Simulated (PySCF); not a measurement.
C4H16Al2N2, singlet, GFN2-xTB optimised geometry.

```
24

Al    -1.02    -0.83     0.00
Al     0.68     1.17     0.00
N      1.01    -0.83     0.00
C      2.44    -0.52     0.02
C      0.93    -2.29    -0.02
H      2.92    -0.93     0.91
H      2.94    -0.92    -0.87
H      2.59     0.57     0.02
H      1.42    -2.70    -0.91
H      1.41    -2.72     0.87
H     -0.12    -2.62    -0.02
H     -1.53    -1.41     1.36
H     -1.53    -1.39    -1.36
N     -1.26     1.10     0.00
C     -1.88     1.63     1.21
C     -1.88     1.63    -1.21
H     -1.79     2.72     1.27
H     -2.94     1.36     1.27
H     -1.36     1.19     2.07
H     -2.94     1.36    -1.27
H     -1.78     2.72    -1.27
H     -1.36     1.19    -2.07
H      1.16     1.77     1.36
H      1.17     1.77    -1.36
```

Density from B3LYP/def2-SVP run with PySCF at that geometry.

Minimum of the electron density along straight lines between bonded atoms, close to the bond critical point (lines longer than 1.1 times the sum of covalent radii, or with two minima, are not listed):

| bond | length / Å | ρ at the minimum / e bohr⁻³ | ∇²ρ there / e bohr⁻⁵ | position (fraction from the first atom) |
|---|---|---|---|---|
| Al1–N3 | 2.025 | 0.047 | 0.29 | 0.41 |
| Al2–N3 | 2.025 | 0.047 | 0.29 | 0.41 |
| N3–C4 | 1.465 | 0.259 | -0.66 | 0.60 |
| N3–C5 | 1.465 | 0.259 | -0.66 | 0.60 |
| C4–H6 | 1.095 | 0.279 | -1.04 | 0.63 |
| C4–H7 | 1.095 | 0.279 | -1.04 | 0.63 |
| C4–H8 | 1.099 | 0.276 | -0.99 | 0.62 |
| C5–H9 | 1.095 | 0.279 | -1.04 | 0.63 |
| C5–H10 | 1.095 | 0.279 | -1.04 | 0.63 |
| C5–H11 | 1.099 | 0.276 | -0.99 | 0.62 |
| Al1–H12 | 1.560 | 0.083 | 0.30 | 0.50 |
| Al1–H13 | 1.560 | 0.082 | 0.30 | 0.50 |
| Al1–N14 | 1.947 | 0.069 | 0.39 | 0.41 |
| Al2–N14 | 1.947 | 0.069 | 0.39 | 0.41 |
| N14–C15 | 1.456 | 0.265 | -0.73 | 0.61 |
| N14–C16 | 1.456 | 0.265 | -0.73 | 0.61 |
| C15–H17 | 1.096 | 0.277 | -1.03 | 0.63 |
| C15–H18 | 1.096 | 0.277 | -1.03 | 0.63 |
| C15–H19 | 1.094 | 0.280 | -1.06 | 0.64 |
| C16–H20 | 1.096 | 0.277 | -1.03 | 0.63 |
| C16–H21 | 1.096 | 0.277 | -1.03 | 0.63 |
| C16–H22 | 1.094 | 0.280 | -1.06 | 0.64 |
| Al2–H23 | 1.560 | 0.082 | 0.30 | 0.50 |
| Al2–H24 | 1.560 | 0.083 | 0.30 | 0.50 |
